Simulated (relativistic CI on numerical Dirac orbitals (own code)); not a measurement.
Radial Dirac CI calculation of Nd LVII.

Command:

```sh
python run_levels.py task.json out
```

Input:

```
atom Nd  Z=60  charge=56  electrons=4
nucleus A=142  rms_radius_fm=4.4211
hamiltonian dirac-coulomb  breit=on  qed=on  c_scale=1
orbitals kli  potential=per-configuration
slater_scale 1.2
correlation none
mixing on
grid step=0.0125 r_max=7.2
scf mixing=0.4 start=green max_iterations=150 tolerance=2e-08 node_fill=0.05
configurations
  [He] 2s2
end
```

Output:

```
SCF 1: [He] 2s2
 iter      energy (Ha)   residual   last orbital (Ha)
    1     -4648.412562   1.60e+00   -474.29012
    2     -4649.069973   9.58e-01   -462.24719
    3     -4649.443697   5.51e-03   -444.61510
    4     -4649.443615   2.55e-04   -444.61016
    5     -4649.443612   2.52e-06   -444.60494
    6     -4649.443612   8.05e-08   -444.60497
    7     -4649.443612   1.78e-09   -444.60497
orbital energies (Ha): 1s -1820.3413  2s -444.6050
configuration averages (Ha): Dirac-Coulomb, Breit, QED
  2s2                          -4649.443612    3.649673    5.205195
levels: no., configuration, term, J, E (cm-1), weight
   1 2s2                    1S   0                0.0  1.00
lowest total energy -4640.588743 Ha
end: converged
```

Against the reference input this run has: Slater scale 1.2, nuclear radius 4.4211 fm, end of the grid at 7.2 bohr. The reference run ends at -4640.501633 Ha with Breit and QED terms. With a changed speed of light or nuclear radius the levels are not those of the real ion, and the QED model is not rescaled.
